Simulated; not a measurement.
Someone proposes this structure and relaxes it. HI2Si (intended: SMILES I[SiH]I), positions of Si2 and I3 exchanged.

```xyz
4

I     -2.0319    -0.9533    -0.1103
Si     2.0531    -0.9101    -0.1485
I      0.0030     0.3139     0.5149
H     -0.0242     1.5495    -0.2561
```
Charge 0, spin multiplicity 2.

Does this structure survive relaxation with PBE/def2-TZVP with def2 ECPs, unrestricted, and what comes out?

After 31 energy evaluations the energy has fallen by 105.5 kcal/mol and it ends as a complex of HI + ISi (closest contact I3···H4 2.8 Å). Against the start: No longer counted as bonds: I1–I3 (2.48 → 4.42 Å), I3–H4 (1.46 → 2.79 Å). Newly counted as bonds: I1–H4 (3.21 → 1.64 Å). The end point (Cs): very flat minimum (lowest mode 12 cm⁻¹; its symmetry is not resolved).

Final geometry:
```xyz
4

I     -2.5593     0.4059    -0.8918
Si     2.6498    -0.0657    -0.5119
I      1.1316    -0.4282     1.4014
H     -1.2220     0.0881     0.0023
```

Another start of this set ends 46.9 kcal/mol lower at this level (the intended structure, SMILES I[SiH]I; Cs). At the end point <S²> = 0.76. Spin–orbit coupling is left out, which matters for heavy atoms. Which piece holds the spin is not read from the run. Distances between the pieces and their soft modes are only loosely converged. Bonds are judged by distance (1.2 times the sum of covalent radii, 1.32 for bridging hydrogen, 1.5 where pieces are held stiffly; atoms across a flat four-ring of two O, N, S or halogen bridges, and doubly bridged s-block atoms, are not joined).
